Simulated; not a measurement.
Values are calculated unless marked as measured or tabulated.
Species: Np. Configuration: [Rn] 5f(5/2: 3, 7/2: 0) 6d(3/2: 2, 5/2: 0) 7s2 (not the ground configuration).

Code: a radial shooting solver on a logarithmic mesh with Libxc functionals. Model: Dirac Kohn-Sham, BLYP, spin-unpolarised, spherical densities, finite nucleus; Fermi nuclear charge, rms radius 5.7436 fm.

Energy parts (eV):
total: -785355.85
kinetic: 966026.14
electron-nucleus: -2030149.73
Hartree: 292078.59
exchange-correlation: -13310.85

Orbitals (lengths in bohr, moments of r in powers of bohr; r(max) is where P^2 peaks):
orbital  occ.  eigenvalue (eV)    r(max)       <r^4>      <r^2>      <r>
1s1/2       2        -118748.2  0.007972   1.853e-07  0.0002542  0.01344
2s1/2       2        -22274.80   0.04778  0.00002500   0.003737  0.05562
2p1/2       2        -21511.65   0.03397  0.00001422   0.002565  0.04494
2p3/2       4        -17472.14   0.04303  0.00002734   0.003729  0.05530
3s1/2       2        -5646.675    0.1349   0.0008884    0.02417   0.1448
3p1/2       2        -5293.954    0.1247   0.0007505    0.02167   0.1359
3p3/2       4        -4360.653    0.1427    0.001208    0.02778   0.1545
3d3/2       4        -3794.903    0.1096   0.0007626    0.02081   0.1332
3d5/2       6        -3606.605    0.1144   0.0008734    0.02244   0.1387
4s1/2       2        -1451.456    0.3000     0.01794     0.1119   0.3146
4p1/2       2        -1290.948    0.2957     0.01819     0.1113   0.3126
4p3/2       4        -1046.256    0.3305     0.02801     0.1386   0.3493
4d3/2       4        -788.7978    0.3181     0.02923     0.1377   0.3456
4d5/2       6        -743.9305    0.3280     0.03291     0.1463   0.3566
4f5/2       6        -405.4161    0.2783     0.03448     0.1392   0.3448
4f7/2       8        -393.6129    0.2826     0.03652     0.1434   0.3502
5s1/2       2        -327.7441    0.6218      0.3193     0.4774   0.6534
5p1/2       2        -264.6843    0.6388      0.3810     0.5169   0.6785
5p3/2       4        -205.8273    0.7106      0.5909     0.6435   0.7572
5d3/2       4        -112.9007    0.7657      0.9856     0.8091   0.8443
5d5/2       6        -104.1030    0.7891       1.123     0.8628   0.8718
5f5/2       3          -7.2175    0.9997       10.30      2.161    1.327
5f7/2       0          -6.1780     1.019       11.98      2.299    1.365
6s1/2       2         -51.8300     1.313       7.393      2.273    1.427
6p1/2       2         -33.1342     1.427       11.88      2.833    1.588
6p3/2       4         -23.1111     1.617       21.07      3.742    1.823
6d3/2       2          -3.1047     2.210       201.1      10.14    2.914
6d5/2       0          -2.4918     2.328       276.2      11.72    3.124
7s1/2       2          -4.4259     3.318       463.1      17.19    3.895

The highest occupied level is 6d3/2 at -3.105 eV. The configuration is held as typed, so some empty levels lie below it. The density falls to 0.001 e/bohr^3 at r = 5.31 bohr. The electron density at the nucleus is 6.758e+06 e/bohr^3. Summed over all electrons, <r^2> = 104.1 bohr^2, which gives a Langevin (diamagnetic) susceptibility term of -82.5 x 10^-6 cm^3/mol.

Run time: the run behind this took 0.28 s of wall time on one thread (processor not recorded).
